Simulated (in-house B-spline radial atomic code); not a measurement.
## Np LXXVIII (Np77+): [Ne] 3s1 3p5 (with a hole in an inner shell)

Method: Dirac-Hartree-Fock, average of configuration, Fermi nucleus of rms radius 5.74355 fm. Calculated with an all-electron radial atomic-structure program (B-spline basis).

Z_r = [3n² - l(l+1)]/(2<r>); Z_e = n√(-2ε); the last column is Slater's effective charge. Values are occupation-weighted means over j. An effective charge above Z reflects the relativistic contraction of the inner shells.

| shell | electrons | ε (eV) | <r> (bohr) | Z_r | Z_e | Slater |
| --- | --- | --- | --- | --- | --- | --- |
| 1s | 2 | -126660 | 0.01344 | 111.65 | 96.48 | 92.70 |
| 2s | 2 | -29427 | 0.05508 | 108.94 | 93.01 | 88.85 |
| 2p | 6 | -25928 | 0.05121 | 97.63 | 87.31 | 88.85 |
| 3s | 1 | -11724 | 0.136 | 99.28 | 88.06 | 82.45 |
| 3p | 5 | -10676 | 0.1369 | 91.32 | 84.04 | 82.45 |

The least bound orbital is 3p3/2 at -10310 eV, and it is also the most diffuse (<r> = 0.1419 bohr).

Spin-orbit splittings of the orbital energies (j = l + 1/2 above j = l - 1/2 when positive): 2p 4126 eV, 3p 1108 eV.

For the 1s electron the small component carries 13.1 % of the norm, the zero-frequency Breit interaction raises the level by 518.2 eV, self-energy by 365.9 eV, and vacuum polarisation lowers it by 92.74 eV.

Run time: the calculation behind this took 0.36 s on one thread (processor not recorded).
